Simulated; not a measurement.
U64+, 28 electrons, occupied as [Ar] 3d10. Calculated with a radial shooting solver on a logarithmic mesh with Libxc functionals: scalar-relativistic Kohn-Sham, PBEsol, spin-polarised, spherical densities, finite nucleus; Fermi nuclear charge, rms radius 5.8571 fm.

Normalised radial functions P(r) = r R(r), r in bohr:

| r | 3s | 3p |
|---|---|---|
| 0.001247 | 0.6599 | 0.0307 |
| 0.001773 | 0.8056 | 0.0537 |
| 0.002501 | 0.9518 | 0.0924 |
| 0.003556 | 1.0802 | 0.1599 |
| 0.005056 | 1.1423 | 0.2727 |
| 0.00719 | 1.0672 | 0.4541 |
| 0.01022 | 0.7659 | 0.7274 |
| 0.01454 | 0.1681 | 1.0960 |
| 0.02067 | -0.6872 | 1.4978 |
| 0.02939 | -1.5142 | 1.7387 |
| 0.04179 | -1.7203 | 1.4680 |
| 0.05942 | -0.7094 | 0.3580 |
| 0.08449 | 1.3137 | -1.4019 |
| 0.1201 | 2.8705 | -2.7464 |
| 0.1708 | 2.5674 | -2.5536 |
| 0.2429 | 1.1189 | -1.2374 |
| 0.3454 | 0.2053 | -0.2689 |
| 0.4911 | 0.0117 | -0.0196 |
| 0.6983 | 0.0001 | -0.0003 |

3s: eigenvalue -9265.7 eV, 2 radial nodes at r = 0.0157, 0.0680 bohr, <r> = 0.145 bohr, 90 % of the charge inside 0.212 bohr. 3p: eigenvalue -8239.8 eV, 1 radial node at r = 0.0642 bohr, <r> = 0.148 bohr, 90 % of the charge inside 0.220 bohr.

Cost: the run behind this needed 0.16 s of wall time on one thread (processor not recorded).
